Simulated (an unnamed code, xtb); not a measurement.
System: NS, charge 0, multiplicity 2. SMILES: S=[N]

Atoms: N1, S2. Bonds: N1-S2.

Optimised bond lengths (Å) and angles (degrees) at several levels: GFN-FF with xtb; SVWN5/def2-TZVP with the unnamed code; PBE/def2-TZVP with the unnamed code.

```json
[
 {"coordinate": "N1-S2", "GFN-FF": "1.432", "SVWN5/def2-TZVP": "1.492", "PBE/def2-TZVP": "1.507"}
]
```
